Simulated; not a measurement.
Values are calculated unless marked as measured or tabulated.
Species: K II. Configuration: [Ar]. Code: a radial shooting solver on a logarithmic mesh with Libxc functionals. Model: Dirac Kohn-Sham, BLYP, spin-unpolarised, spherical densities, point nucleus.

Unscreened Slater integrals over Kohn-Sham orbitals (cm^-1). Large and small components are both included.

\begin{tabular}{lr}
integral & value \\ \hline
F0(3p3/2,3p3/2) & 138960 \\
F2(3p3/2,3p3/2) & 69146 \\
F0(3p3/2,3p1/2) & 139380 \\
G2(3p3/2,3p1/2) & 69341 \\
F0(3p3/2,3s1/2) & 146960 \\
G1(3p3/2,3s1/2) & 96817 \\
F0(3p3/2,2p3/2) & 190830 \\
F2(3p3/2,2p3/2) & 33511 \\
G0(3p3/2,2p3/2) & 13158 \\
G2(3p3/2,2p3/2) & 13365 \\
F0(3p1/2,3p1/2) & 139810 \\
F0(3p1/2,3s1/2) & 147460 \\
G1(3p1/2,3s1/2) & 97248 \\
F0(3p1/2,2p3/2) & 191910 \\
G2(3p1/2,2p3/2) & 13414 \\
F0(3s1/2,3s1/2) & 156380 \\
F0(3s1/2,2p3/2) & 208800 \\
G1(3s1/2,2p3/2) & 15949 \\
F0(2p3/2,2p3/2) & 572040 \\
F2(2p3/2,2p3/2) & 266720 \\
\end{tabular}

The calculation behind this took 0.06 s on one thread (processor not recorded).
